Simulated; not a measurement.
The gradient vanishes at this geometry of WCl6 (point group Oh).

```xyz
7

W      0.0000     0.0000     0.0000
Cl     2.0471     0.8550    -0.6547
Cl     0.6749     0.0772     2.2110
Cl    -0.6747    -0.0773    -2.2111
Cl    -2.0472    -0.8548     0.6546
Cl    -0.8392     2.1478     0.1811
Cl     0.8390    -2.1479    -0.1810
```
Charge 0, spin multiplicity 1.

**Question.** Minimum or saddle, according to r2SCAN/def2-SVP with def2 ECPs, unrestricted?

**Answer.** Minimum. Harmonic wavenumbers (cm⁻¹): 92, 92, 92, 169, 169, 169, 200, 200, 200, 333, 333, 371 (the lowest ones). No other multiplicity that converged ends lower. At this point <S²> = 0.00. Spin–orbit coupling is left out, which matters for heavy atoms.
